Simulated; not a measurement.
Reaction (formal exchange of groups at the Si–Ge bond): `[OH][GeH2][SiH2]S` + `S=CS` → `S=C[SiH2]S` + `[OH][GeH2][SH]`

Calculated with an electronic-structure code (gas phase, PBE0-D4/def2-TZVP geometries, no zero-point term in ΔE). CCSD(T)/CBS is the MP2 limit (def2-TZVPP, def2-QZVPP) plus CCSD(T) − MP2 in def2-TZVPP, frozen cores. Functionals use def2-TZVPP. For Ge outer-core shells are correlated without core-valence functions, which leaves a few kJ/mol of doubt a bond. Scalar relativity is left out up to krypton. One conformer a species, not always the lowest.

**Question.** Is it downhill or uphill in electronic energy at CCSD(T)/CBS, and by how much? (An estimate is asked.)

**Answer.** Computed: Downhill: ΔE = -50.0 kJ/mol.

**Question.** What do these levels give: r2SCAN-D4, B2PLYP, HF/def2-TZVPP, CCSD/def2-TZVPP, HF/def2-QZVPP, MP2/CBS(def2)? (An estimate is asked.)

**Answer.** The calculation gave: r2SCAN-D4 -32.6, B2PLYP -45.2, HF/def2-TZVPP -70.1, CCSD/def2-TZVPP -55.9, HF/def2-QZVPP -71.3, MP2/CBS(def2) -49.9 kJ/mol.

Largest T1 diagnostic among the species: 0.018.

In def2-TZVPP, CCSD(T) changes the Hartree–Fock value by +18.4 kJ/mol (the triples alone add +4.1 kJ/mol) and MP2 changes it by +18.5 kJ/mol. From PBE to PBE0 (25 % exact exchange), in def2-TZVPP and without D4, ΔE moves by −9.4 kJ/mol.

Wall times of runs on species here (5 to 10 atoms): PBE0-D4/def2-TZVPP single point (4 runs), 1.6 to 4 s each on 2 to 4 threads; PBE0-D4/def2-TZVP vibrational analysis (3 runs), 35 s to 2.1 min each on 2 threads. They ran on various AMD EPYC and Arm Neoverse processors. The hosts were shared, so the times are rough. The program was a development build.
